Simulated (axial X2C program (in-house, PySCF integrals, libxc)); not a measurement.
## Ω levels of CmOH⁺ from open-shell CI on f7 s1

Calculated with an in-house all-electron X2C program for linear molecules (integrals from PySCF): two-component X2C with atomic mean-field Coulomb and Gaunt terms, basis Cm dyall-v3z, O dyall-v3z, H dyall-v3z (cores contracted in-house). Orbitals come from Hartree–Fock averaged over the configuration Cm f7 s1; CI then distributes these electrons over the f, s shells of Cm.

Cm–O–H held linear, bonds 1.978 and 0.950 Å (the second held) (near the minimum of the configuration average).

Active spinors (ω > 0):

```json
{"shell": "f", "ω": "5/2", "ε (eV)": "-10.76", "character": "100% Cm f"}
{"shell": "f", "ω": "3/2", "ε (eV)": "-10.63", "character": "99% Cm f"}
{"shell": "f", "ω": "1/2", "ε (eV)": "-10.46", "character": "97% Cm f"}
{"shell": "f", "ω": "7/2", "ε (eV)": "-9.56", "character": "100% Cm f"}
{"shell": "f", "ω": "5/2", "ε (eV)": "-9.47", "character": "100% Cm f"}
{"shell": "f", "ω": "3/2", "ε (eV)": "-9.31", "character": "98% Cm f"}
{"shell": "f", "ω": "1/2", "ε (eV)": "-9.22", "character": "97% Cm f"}
{"shell": "s", "ω": "1/2", "ε (eV)": "-8.12", "character": "77% Cm s, 14% Cm d, 5% Cm p"}
```

Lowest levels of this model:

| Ω | energy (cm⁻¹) | g∥ | configuration |
| --- | --- | --- | --- |
| 4 | 0 | 15.75 | 100% f7 s1 |
| 3 | 4 | 11.81 | 100% f7 s1 |
| 2 | 6 | 7.88 | 100% f7 s1 |
| 1 | 7 | 3.94 | 100% f7 s1 |
| 0 | 7 | 0.00 | 100% f7 s1 |
| 3 | 5001 | 11.73 | 100% f7 s1 |
| 2 | 5025 | 7.82 | 100% f7 s1 |
| 1 | 5047 | 3.91 | 100% f7 s1 |
| 0 | 5054 | 0.00 | 100% f7 s1 |

g∥ is the magnitude of 2⟨Lz + ge Sz⟩ for the +Ω component.

Task: From Ω and g∥ of the lowest level, whose 2⟨Lz + ge Sz⟩ is positive, find ⟨Sz⟩ and ⟨Lz⟩ (ge = 2.0023).

Result: Ω = ⟨Lz⟩ + ⟨Sz⟩ = 4 and ⟨Lz⟩ + ge⟨Sz⟩ = 7.875, so ⟨Sz⟩ = 3.87 and ⟨Lz⟩ = 0.13.

Occupations of the active spinors in the lowest level by ω, shell by shell in order of energy: -7/2: 0.00; -5/2: 0.93 0.07; -3/2: 0.87 0.13; -1/2: 0.74 0.26 0.00; 1/2: 0.57 0.43 1.00; 3/2: 0.39 0.61; 5/2: 0.24 0.76; 7/2: 1.00. The leading determinant has weight 0.16 among 800.

This point took 4.7 s on 1 thread of Arm Neoverse V2, on a shared host.

There is no dynamic correlation: spin–orbit spacings and, for f shells, spacings inside one term are the most reliable numbers, splittings between terms come out too wide, and energies between configurations are not reliable, so the lowest level need not be the ground state of the molecule. At most 4 roots were kept for each Ω > 0 (twice that for Ω = 0) within 2.2 eV of the lowest, so higher up levels can be missing between those listed; levels with Ω > 0 are doubly degenerate and listed once, Ω = 0 levels singly. The molecule was held linear; bending was not examined.
